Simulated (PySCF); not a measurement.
Species: Cu(IH)Cl, C₃H₄ClCuN₂ (singlet state).
Structure used (PBE0-D3(BJ)/def2-SVP), in Å, numbered top down from 1:
```xyz
11
C3H4ClCuN2 angstrom
Cu    -0.004   -0.019   -2.534
C      0.014   -0.018   -0.649
N     -0.806    0.651    0.195
C     -0.509    0.424    1.521
C      0.547   -0.431    1.525
N      0.837   -0.676    0.200
H     -1.546    1.253   -0.140
H     -1.060    0.875    2.341
H      1.102   -0.872    2.347
H      1.579   -1.280   -0.130
Cl    -0.057    0.007   -4.643
```

The calculation used delta-SCF UKS SCAN, pcX-2 on the ionised atom (unc-x2c-TZVPall on a metal), pcseg-1 elsewhere, spin-free X2C (PySCF 2.14.0). Every row has its own mixed basis.

```csv
ionised atom,basis functions,E(ground) (Eh),binding energy (eV)
C2,170,-2339.73675,292.310
C4,170,-2339.73658,292.261
N3,170,-2339.74487,407.307
Cl11,181,-2339.89974,2825.780
```

Question: Fill in the total energy of each core-ionised state.

Answer: With binding energy = E(ionised) − E(ground) and 27.2114 eV a hartree:

```tsv
atom	binding energy (Eh)	E(ionised) (Eh)
C2	10.7422	-2328.9945
C4	10.7404	-2328.9962
N3	14.9683	-2324.7766
Cl11	103.8455	-2236.0542
```

Question: How much do the ground-state energies differ, and what would follow from using one of them for all holes?

Answer: They run from -2339.8997 Eh (core basis on Cl11) to -2339.7366 Eh (on C4), 0.1631 Eh or 4.44 eV apart, for one and the same state in different bases and grids. Pairing the ion of C4 with the ground state of Cl11 would put its binding energy 4.44 eV too high.

The 2 C 1s values lie within 0.05 eV of each other; Gaussian lines of 0.5 eV full width would blend them into one maximum.

Only 1s holes are shown. Atoms equivalent by their bonding share one computed value, that of the first of them. Isolated species at its PBE0-D3(BJ)/def2-SVP geometry, gas phase. Metal 2p energies of this one-determinant scheme are less reliable than its 1s energies.

The run took 62 s on an Arm Neoverse V1 with one thread, no GPU, on a shared host, and the process peaked at 0.68 GiB of memory.
